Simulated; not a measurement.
Values are calculated unless marked as measured or tabulated.
Species: Cl8+. Configuration: [He] 2s2 2p4 3d1 (not the ground configuration). Code: a radial shooting solver on a logarithmic mesh with Libxc functionals. Model: scalar-relativistic Kohn-Sham, AM05, spin-polarised, spherical densities, point nucleus; open shells are filled with parallel spins first.

X-ray form factor f0, the Fourier transform of the density (f0(0) = 9):

sin(theta)/lambda (1/angstrom),f0 (electrons)
0.05,8.955
0.1,8.825
0.15,8.621
0.2,8.356
0.25,8.049
0.3,7.716
0.4,7.018
0.5,6.328
0.6,5.673
0.8,4.493
1,3.521
1.25,2.631
1.5,2.060
2,1.500

The calculation behind this took 0.13 s of wall time on one thread (processor not recorded).
